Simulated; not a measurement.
Species: BI, net charge -1, doublet state. SMILES: [B][I-]

Atoms: B1, I2. Bonds: B1-I2.

Optimised bond lengths (Å) and angles (degrees) at several levels: SVWN5/def2-TZVP with the program; PBE/def2-TZVP with the program; PBE0/def2-TZVP with the program.

```json
[
 {"coordinate": "B1-I2", "SVWN5/def2-TZVP": "[?]", "PBE/def2-TZVP": "2.374", "PBE0/def2-TZVP": "2.375"}
]
```

### Question
What belongs in the gaps?

### Answer

- B1-I2, SVWN5/def2-TZVP: 2.312
